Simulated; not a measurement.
Results of a calculation; reference values are marked as such.
Coulomb parameter of the 5f shell of the plutonium ion Pu3+ in the model configuration [Rn] 5f4 7s1, as a second difference U = [E(n + 0.25) + E(n - 0.25) - 2 E(n)] / (0.25)^2 with all orbitals relaxed. "Bare": the charge of the atom changes with n. "Screened": the 7s shell takes up the change at fixed total charge, which measures U(5f,5f) + U(7s,7s) - 2 U(5f,7s). Level of theory: scalar-relativistic Kohn-Sham, r2SCAN, spin-unpolarised, spherical densities, finite nucleus; meta-GGA in the generalised Kohn-Sham scheme; Fermi nuclear charge, rms radius 5.8948 fm (a radial shooting solver on a logarithmic mesh with Libxc functionals).

case                 configuration  E - E(n) (eV)
start                 [Rn] 5f4 7s1          0.000
bare +0.25         [Rn] 5f4.25 7s1         -8.040
bare -0.25         [Rn] 5f3.75 7s1          8.957
screened +0.25  [Rn] 5f4.25 7s0.75         -2.372
screened -0.25  [Rn] 5f3.75 7s1.25          2.602

U(bare) = 14.672 eV, U(screened by 7s) = 3.691 eV, against the Slater integral F0(5f,5f) = 19.999 eV with frozen orbitals.

Run times: 5 timed runs behind this needed 0.2 to 0.21 s of wall time each (median 0.21 s), on one thread (processor not recorded).
